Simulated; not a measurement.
The cerium ion Ce3+, configuration [Xe] 6s1 (not the ground configuration). Calculated with a radial shooting solver on a logarithmic mesh with Libxc functionals: scalar-relativistic Kohn-Sham, PBE, spin-polarised, spherical densities, finite nucleus; open shells are filled with parallel spins first (spin-orbit coupling, left out, can overturn this in heavy ions); Fermi nuclear charge, rms radius 4.8771 fm.

Radial electron density D(r) = 4 pi r^2 rho(r):

r (bohr),D(r) (e/bohr),spin D(r)
0.003281,18.30,0.00173
0.004412,27.43,0.00253
0.005979,39.66,0.00354
0.008039,53.44,0.00448
0.01081,66.54,0.00496
0.01453,75.02,0.00437
0.01954,75.56,0.00238
0.02648,69.70,-0.000165
0.0356,67.46,-0.000186
0.04786,78.57,0.00494
0.06434,96.37,0.0114
0.08651,97.64,0.00834
0.1163,79.50,-0.000746
0.1576,75.53,0.00988
0.2119,86.65,0.0240
0.2849,66.38,0.00318
0.3831,34.08,0.0191
0.515,34.15,0.0489
0.6925,32.49,-0.00263
0.9385,16.06,0.0761
1.262,9.308,0.110
1.696,6.291,-0.0129
2.281,2.402,0.231
3.066,0.7604,0.463
4.123,0.2532,0.240
5.587,0.03436,0.0342
7.512,0.001135,0.00114

D(r) has 4 maxima, at r = 0.0172, 0.0761, 0.214, 0.590 bohr, and minima at 0.0329, 0.141, 0.432 bohr, inside which lie 1.95, 11.17, 28.89 electrons.

The calculation behind this took 0.28 s of wall time on one thread (processor not recorded).
